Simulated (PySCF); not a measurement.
Isomers of C2H6BN. Gas-phase values, no solvent. One relaxed conformer stands for each flexible species; it need not be the lowest. Strings in code marks are SMILES.

Quantity: electronic energy of isomers of C2H6BN relative to `C=CBN` (C–C–B–N torsion 180°), in eV.

A: `[H]/N=C\CB`
B: `N[C@@H]1BC1`
C: `B1CCN1`
D: `C=BCN`
E: `B/C=N\C`
F: `B/C=N/C`

Order them by electronic energy of isomers of C2H6BN relative to `C=CBN` (C–C–B–N torsion 180°) (lowest first) at the level B3LYP-D3(BJ)/def2-TZVP (PySCF).

C (0.71 eV), A (1.99 eV), F (2.43 eV), E (2.46 eV), D (2.47 eV), B (2.83 eV)
